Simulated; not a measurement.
Total energies of [3.6]paracyclophane, `c1cc2ccc1CCCCCCc1ccc(cc1)CCC2` from the program at PBE0-D4/def2-TZVP, gas phase (1 Eh = 27.2114 eV = 2625.5 kJ/mol). The reference geometry is relaxed at PBE-D4/def2-SVP.

```tsv
state	geometry	energy (Eh)
charge 0 singlet	reference	-815.25505
charge 1 doublet	reference	-814.97533
charge 1 doublet	relaxed at PBE-D4/def2-SVP	-814.98047
charge -1 doublet	reference	-815.22513
charge -1 doublet	relaxed at PBE-D4/def2-SVP	-815.22439
free C atom (triplet)	–	-37.80537
free H atom (doublet)	–	-0.50104
```

Single mean-field runs in def2-TZVP are fitted with def2-universal-jkfit.

(1) Work out the vertical ionisation energy to the doublet.

(2) Work out the vertical electron affinity, to the doublet.

(3) Give the fundamental gap IE − EA, the Mulliken electronegativity (IE + EA)/2 and the hardness (IE − EA)/2.

(4) How much does the charge 1 doublet relax, and what is the adiabatic ionisation energy?

(5) How much does the charge -1 doublet relax, and what is the adiabatic electron affinity?

(6) What is the binding energy per atom against free atoms?

(1) E(charge 1 doublet) − E(charge 0 singlet) = -814.97533 − (-815.25505) = 0.27972 Eh = 7.61 eV. For comparison, −ε of the highest occupied level is 6.27 eV at this level, 1.34 eV less.

(2) E(charge 0 singlet) − E(charge -1 doublet) = -815.25505 − (-815.22513) = -0.02992 Eh = -0.81 eV; negative, so the extra electron isn't bound. The basis lacks diffuse functions, which makes affinities too small.

(3) From the values in Eh: IE − EA = 0.27972 − (-0.02992) = 0.30964 Eh = 8.43 eV; (IE + EA)/2 = 3.40 eV; (IE − EA)/2 = 4.21 eV. The HOMO–LUMO gap of the same run is 5.90 eV, 2.53 eV smaller than the fundamental gap.

(4) Relaxation: -814.97533 − (-814.98047) = 0.00514 Eh = 0.14 eV. Adiabatic ionisation energy: 0.27458 Eh = 7.47 eV, without zero-point energy. 

(5) Relaxation: -815.22513 − (-815.22439) = -0.00074 Eh = -0.02 eV. Adiabatic electron affinity: -0.03066 Eh = -0.83 eV, without zero-point energy. 

(6) Atoms: 21 × (-37.80537) + 26 × (-0.50104) = -806.93981 Eh. Binding: -806.93981 − (-815.25505) = 8.31524 Eh = 226.27 eV, or 4.81 eV for each of 47 atoms (no zero-point energy, no counterpoise term).

At PBE0-D4/def2-TZVP the highest occupied level of the charge -1 doublet lies above zero (up to 2.10 eV). By energy differences it is unbound by 0.81 eV (vertical, against the charge 0 singlet, at PBE0-D4/def2-TZVP) and held by the finite basis. At PBE0-D4/def2-TZVP the highest occupied level of the relaxed charge -1 doublet lies above zero (up to 1.91 eV). By energy differences it is unbound by 0.83 eV (each at its own geometry, against the charge 0 singlet, at PBE0-D4/def2-TZVP) and held by the finite basis.

Timing: 5 timed runs behind this (PBE0-D4/def2-TZVP single point; inputs of 47 atoms) took 7 to 18 s of wall time each (median 16 s), on one NVIDIA H100 GPU, with 2 threads of AMD EPYC 7R13. Launch command: `dft run in.yaml --threads 2 --pin off --events-out ev --progress --plain --max-ram 32768MiB --backend cuda --devices 0, --max-vram 18GiB`. The hosts and some GPUs were shared, and the program was a development build.
